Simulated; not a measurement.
Values are calculated unless marked as measured or tabulated.
Polarisability of neutral rutherfordium, [Rn] 5f14 6d2 7s2, at imaginary frequency. Level of theory: scalar-relativistic Kohn-Sham, LDA (Slater exchange, Perdew-Wang correlation), spin-unpolarised, spherical densities, finite nucleus; Fermi nuclear charge, rms radius 5.95 fm (estimated from 0.836 A^(1/3) + 0.57 fm) (a radial shooting solver on a logarithmic mesh with Libxc functionals). Response by self-consistent Sternheimer equations with the Hartree and adiabatic LDA kernel, the relativistic mass of each level held fixed and spin-orbit coupling left out.

| w (hartree) | alpha1(iw) (bohr^3) |
|---|---|
| 0.00266 | 107.5 |
| 0.0143 | 103.8 |
| 0.0360 | 90.66 |
| 0.0697 | 74.24 |
| 0.118 | 59.24 |
| 0.186 | 44.54 |
| 0.280 | 31.09 |
| 0.413 | 20.52 |
| 0.605 | 13.13 |
| 0.892 | 8.248 |
| 1.35 | 5.051 |
| 2.12 | 2.909 |
| 3.59 | 1.474 |
| 6.94 | 0.5746 |
| 17.5 | 0.1286 |

Static values: alpha1 = 107.7 bohr^3 (15.95 angstrom^3; uncoupled 223.8). C6 = 1271, triple-dipole C9 = 84320 atomic units. One-pole (London) frequency 4 C6 / (3 alpha1^2) = 0.146 hartree, against 0.086 for minus the highest occupied eigenvalue. Recommended static value: 112 bohr^3 (Schwerdtfeger and Nagle, 2023 table).

Beside tabulated values, note that spin-unpolarised runs miss the spin-polarisation part of the exchange energy of open shells.

Cost: the run behind this took 1.4 s (wall time) on one thread (processor not recorded).
